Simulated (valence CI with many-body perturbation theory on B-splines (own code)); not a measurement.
Es94+: E2, E3, M1, M2 decay

Method: valence CI with perturbative core correlation (CI+MBPT): three valence electrons over a frozen Dirac-Fock core [He], radial functions for each j: 11 s, 11 p, 10 d, 8 f, 5 g, 2 h, with the one-electron correlation potential Σ1 (screened to all orders), the two-electron term Σ2, the three-electron term Σ3, Breit, model QED; selected single and double excitations, second order for the rest, scaled by the run's own slope (own B-spline code, finite nucleus).

The last digits are not significant, and no measured levels were compared; by estimate large intervals hold to a few tenths of a per cent, small ones and those within an open d or f shell to about a per cent.

Lines 1 to 50 of 99 in falling wavelength, among levels below 2519.1 Ry, chosen from the decays that carry over 1 % of a level's rate. Wavelengths and rates use the calculated energies. Electric multipoles are in the length gauge, E1 and E2 with the static RPA response of the core. Weak lines are less certain than strong ones. Lines between different terms over intervals too small for the method are left out, as are lines whose strength nearly cancels. The highest levels of a list are the least certain.

Levels are named by their leading jj configuration (3d3/2^4 stands for four electrons in 3d with j = 3/2), which in mixed levels can hold well under half, so a name can repeat and another be missing. Letters in brackets count levels of one name in rising energy.

```csv
λ vac (Å),Upper,Lower,Type,A (s⁻¹),Branch %
2.151,(2s 2p1/2 2p3/2) J=3/2 [a],(2s 2p1/2^2) J=1/2,M1,9.55e+11,26.5
2.136,(2s 2p1/2 2p3/2) J=5/2,(2s 2p1/2^2) J=1/2,E2,2.15e+10,52.0
2.112,(2s 2p3/2 3p3/2) J=7/2,(2s 2p1/2 3p3/2) J=5/2,M1,8.53e+11,1.6
2.111,(2s 2p3/2 3d5/2) J=9/2,(2s 2p1/2 3d5/2) J=7/2,M1,8.57e+11,26.5
2.109,(2s 2p3/2^2) J=5/2,(2s 2p1/2 2p3/2) J=5/2,M1,7.96e+11,1.2
2.101,(2s^2 2p3/2) J=3/2,(2s^2 2p1/2) J=1/2,M1,8.39e+11,38.6
2.101,(2s^2 2p3/2) J=3/2,(2s^2 2p1/2) J=1/2,E2,2.82e+10,1.3
1.978,(2s 2p1/2 2p3/2) J=5/2,(2s^2 2p1/2) J=1/2,M2,4.42e+09,10.7
1.394,(2s 2p1/2 5g9/2) J=7/2,(2s 2p1/2 3d5/2) J=3/2,E2,4.44e+12,1.2
1.391,(2p1/2^2 5g9/2) J=9/2,(2p1/2^2 3d5/2) J=5/2,E2,8.12e+12,2.3
1.391,(2s 2p1/2 5g9/2) J=9/2 [b],(2s 2p1/2 3d5/2) J=5/2 [b],E2,6.68e+12,1.9
1.389,(2s 2p1/2 5g9/2) J=9/2 [a],(2s 2p1/2 3d5/2) J=5/2 [a],E2,7.65e+12,2.2
1.388,(2s^2 5g9/2) J=9/2,(2s^2 3d5/2) J=5/2,E2,8.07e+12,2.3
1.388,(2s 2p1/2 5g9/2) J=11/2,(2s 2p1/2 3d5/2) J=7/2,E2,8.12e+12,2.3
1.334,(2s 2p1/2 5g7/2) J=5/2,(2s 2p1/2 3d3/2) J=1/2,E2,5.07e+12,1.4
1.333,(2s 2p1/2 5g7/2) J=7/2 [b],(2s 2p1/2 3d3/2) J=3/2 [b],E2,5.29e+12,1.5
1.332,(2p1/2^2 5g7/2) J=7/2,(2p1/2^2 3d3/2) J=3/2,E2,7.62e+12,2.1
1.331,(2s^2 5g7/2) J=7/2,(2s^2 3d3/2) J=3/2,E2,7.58e+12,2.1
1.331,(2s 2p1/2 5g7/2) J=7/2 [a],(2s 2p1/2 3d3/2) J=3/2 [a],E2,6.94e+12,1.9
1.330,(2s 2p1/2 5g7/2) J=9/2,(2s 2p1/2 3d3/2) J=5/2,E2,7.56e+12,2.1
0.7724,(2s 2p1/2 3p1/2) J=1/2 [a],(2s 2p1/2 2p3/2) J=3/2 [a],E2,1.29e+13,1.6
0.7704,(2s 2p3/2 3p1/2) J=3/2 [a],(2s 2p3/2^2) J=5/2,E2,7.85e+12,1.0
0.7703,(2s^2 3p1/2) J=1/2,(2s^2 2p3/2) J=3/2,E2,1.65e+13,30.9
0.7703,(2s^2 3p1/2) J=1/2,(2s^2 2p3/2) J=3/2,M1,1.40e+12,2.6
0.7031,(2s 2p3/2 3p3/2) J=7/2,(2s 2p3/2^2) J=3/2,E2,6.76e+11,1.2
0.7007,(2s 2p1/2 3p3/2) J=5/2,(2s 2p1/2 2p3/2) J=3/2 [b],E2,2.32e+12,2.6
0.6964,(2s 2p3/2 3p3/2) J=7/2,(2s 2p3/2^2) J=5/2,E2,6.49e+12,12.0
0.6960,(2s 2p1/2 3p3/2) J=5/2,(2s 2p1/2 2p3/2) J=5/2,E2,5.05e+12,5.6
0.6958,(2s 2p1/2 3p3/2) J=3/2 [a],(2s 2p1/2 2p3/2) J=3/2 [a],E2,6.67e+12,1.5
0.6957,(2s 2p3/2 3p3/2) J=1/2 [b],(2s 2p3/2^2) J=3/2,E2,1.13e+13,3.6
0.6950,(2s^2 3p3/2) J=3/2,(2s^2 2p3/2) J=3/2,E2,9.13e+12,12.0
0.6944,(2s 2p1/2 3p3/2) J=5/2,(2s 2p1/2 2p3/2) J=3/2 [a],E2,9.60e+11,1.1
0.6892,(2s 2p3/2 3p3/2) J=1/2 [b],(2s 2p3/2^2) J=5/2,E2,3.40e+12,1.1
0.6781,(2s 2p3/2 3d5/2) J=9/2,(2s 2p3/2^2) J=5/2,M2,9.32e+11,28.8
0.6781,(2s 2p3/2 3d5/2) J=9/2,(2s 2p3/2^2) J=5/2,E3,6.08e+10,1.9
0.5250,(2s 2p1/2 3p3/2) J=5/2,(2s 2p1/2^2) J=1/2,E2,8.85e+12,9.8
0.5235,(2s 2p3/2 3p3/2) J=7/2,(2s 2p1/2 2p3/2) J=5/2,E2,4.49e+12,8.3
0.5235,(2s 2p3/2 3p3/2) J=7/2,(2s 2p1/2 2p3/2) J=5/2,M1,7.62e+11,1.4
0.5226,(2s 2p3/2 3p3/2) J=7/2,(2s 2p1/2 2p3/2) J=3/2 [a],E2,7.62e+12,14.1
0.5223,(2s^2 3p3/2) J=3/2,(2s^2 2p1/2) J=1/2,E2,1.18e+13,15.5
0.5220,(2s 2p3/2 3p3/2) J=1/2 [b],(2s 2p1/2 2p3/2) J=3/2 [b],E2,1.06e+13,3.4
0.5145,(2p1/2 2p3/2 3d3/2) J=5/2 [a],(2s 2p1/2 2p3/2) J=1/2,E2,2.47e+13,2.6
0.5142,(2s 2p1/2 3d3/2) J=3/2 [a],(2s^2 2p1/2) J=1/2,E2,1.93e+13,1.1
0.5142,(2p1/2 2p3/2 3d3/2) J=7/2,(2s 2p1/2 2p3/2) J=3/2 [b],E2,3.58e+13,9.2
0.5138,(2s 2p1/2 4p3/2) J=5/2,(2s 2p1/2 2p3/2) J=5/2,E2,2.92e+12,1.5
0.5134,(2s 2p1/2 3d3/2) J=5/2,(2s^2 2p1/2) J=1/2,E2,6.00e+13,6.0
0.5132,(2s^2 4p3/2) J=3/2,(2s^2 2p3/2) J=3/2,E2,4.13e+12,1.9
0.5131,(2s 2p3/2 3d5/2) J=9/2,(2s 2p1/2 2p3/2) J=5/2,M2,5.84e+11,18.1
0.5131,(2s 2p3/2 3d5/2) J=9/2,(2s 2p1/2 2p3/2) J=5/2,E3,8.12e+10,2.5
0.5131,(2p1/2^2 3d3/2) J=3/2,(2s 2p1/2^2) J=1/2,E2,8.09e+13,7.7
```

Cost: a run of the calculation behind this took 1.7 min (wall time) on one thread of Arm Neoverse V2. The host was shared with other jobs, which can slow a run.
